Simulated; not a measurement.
Reactions of `N=C(Cl)[SeH]`.

Computed with an electronic-structure code on PBE0-D4/def2-TZVP structures; ΔE is electronic, products minus reactants. CCSD(T)/CBS is the MP2 limit (def2-TZVPP, def2-QZVPP) plus CCSD(T) − MP2 in def2-TZVPP, frozen cores. This one scheme is used for every species. For Ge, Se outer-core shells are correlated without core-valence functions, which leaves a few kJ/mol of doubt a bond. Scalar relativity is left out up to krypton. Each species was taken in one conformer, which may not be the lowest.

Problem. Order these by ΔE at CCSD(T)/CBS, lowest first. (An estimate is asked.)
A. `N=C(Cl)[SeH]` + H₂ → `N=C[SeH]` + HCl
B. `N=C(Cl)[SeH]` + NH₃ → `N=C(N)Cl` + H₂Se
C. `N=C(Cl)[SeH]` + `[CH3][GeH3]` → `[CH3][GeH2][SeH]` + `N=CCl`
D. `N=C(Cl)[SeH]` + `OCO` → `OC(O)[SeH]` + `N=CCl`
E. `N=C(Cl)[SeH]` + `FC1O[SiH2]1` → `FC1([SeH])O[SiH2]1` + `N=CCl`
F. `N=C(Cl)[SeH]` + `O=CO[SiH3]` → `O=C([SeH])O[SiH3]` + `N=CCl`

Solution. C (-23.6 kcal/mol), A (-16.5 kcal/mol), B (-7.9 kcal/mol), F (-2.8 kcal/mol), E (+1.2 kcal/mol), D (+4.3 kcal/mol).

Largest T1 diagnostic: 0.016, for `O=CO[SiH3]`.

Wall times of runs on species here (2 to 9 atoms): PBE0-D4/def2-TZVPP single point (16 runs), 0.05 to 5.5 s each; PBE0-D4/def2-TZVP vibrational analysis (13 runs), 0.15 s to 2.7 min each. They ran on 2 to 4 threads of various AMD EPYC, Arm Neoverse and Intel Xeon processors (where recorded). Some hosts were shared with other jobs. The program was a development build.
